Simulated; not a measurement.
The numbers below are computed, except where a source is named.
Species: the protactinium ion Pa31+. Configuration: [Kr] 4d10 4f14.

Code: a radial shooting solver on a logarithmic mesh with Libxc functionals. Model: Dirac Kohn-Sham, exchange-only PBE, spin-unpolarised, spherical densities, finite nucleus; Fermi nuclear charge, rms radius 5.6995 fm.

Energy parts (eV):
part                   energy
total              -730338.21
kinetic             889819.20
electron-nucleus  -1824354.57
Hartree             215911.12
exchange            -11713.96

Orbitals (lengths in bohr, moments of r in powers of bohr):
[
 {"orbital": "1s1/2", "occ.": "2", "eigenvalue (eV)": "-113562.6", "<1/r>": "120.1", "small-component weight": "1.24e-01"},
 {"orbital": "2s1/2", "occ.": "2", "eigenvalue (eV)": "-21861.26", "<1/r>": "30.32", "small-component weight": "2.92e-02"},
 {"orbital": "2p1/2", "occ.": "2", "eigenvalue (eV)": "-21129.61", "<1/r>": "30.30", "small-component weight": "2.94e-02"},
 {"orbital": "2p3/2", "occ.": "4", "eigenvalue (eV)": "-17500.26", "<1/r>": "22.51", "small-component weight": "2.49e-02"},
 {"orbital": "3s1/2", "occ.": "2", "eigenvalue (eV)": "-6151.531", "<1/r>": "11.06", "small-component weight": "1.00e-02"},
 {"orbital": "3p1/2", "occ.": "2", "eigenvalue (eV)": "-5814.809", "<1/r>": "10.98", "small-component weight": "1.00e-02"},
 {"orbital": "3p3/2", "occ.": "4", "eigenvalue (eV)": "-4978.082", "<1/r>": "8.924", "small-component weight": "8.70e-03"},
 {"orbital": "3d3/2", "occ.": "4", "eigenvalue (eV)": "-4436.400", "<1/r>": "8.829", "small-component weight": "8.60e-03"},
 {"orbital": "3d5/2", "occ.": "6", "eigenvalue (eV)": "-4265.058", "<1/r>": "8.409", "small-component weight": "8.27e-03"},
 {"orbital": "4s1/2", "occ.": "2", "eigenvalue (eV)": "-2184.677", "<1/r>": "4.784", "small-component weight": "3.69e-03"},
 {"orbital": "4p1/2", "occ.": "2", "eigenvalue (eV)": "-2031.980", "<1/r>": "4.682", "small-component weight": "3.60e-03"},
 {"orbital": "4p3/2", "occ.": "4", "eigenvalue (eV)": "-1809.653", "<1/r>": "3.983", "small-component weight": "3.12e-03"},
 {"orbital": "4d3/2", "occ.": "4", "eigenvalue (eV)": "-1563.618", "<1/r>": "3.817", "small-component weight": "2.92e-03"},
 {"orbital": "4d5/2", "occ.": "6", "eigenvalue (eV)": "-1521.715", "<1/r>": "3.673", "small-component weight": "2.81e-03"},
 {"orbital": "4f5/2", "occ.": "6", "eigenvalue (eV)": "-1199.058", "<1/r>": "3.434", "small-component weight": "2.49e-03"},
 {"orbital": "4f7/2", "occ.": "8", "eigenvalue (eV)": "-1187.801", "<1/r>": "3.381", "small-component weight": "2.45e-03"}
]

The highest occupied level is 4f7/2 at -1187.8 eV. For comparison, the ionisation energy in NIST's Atomic Spectra Database is 1150 eV (theoretical). In exact Kohn-Sham theory the highest level is minus the ionisation energy, but local and semilocal functionals leave it too shallow, through self-interaction and a potential that decays too fast; potentials with the right tail come closer.

The calculation behind this needed 0.12 s of wall time on one thread (processor not recorded).
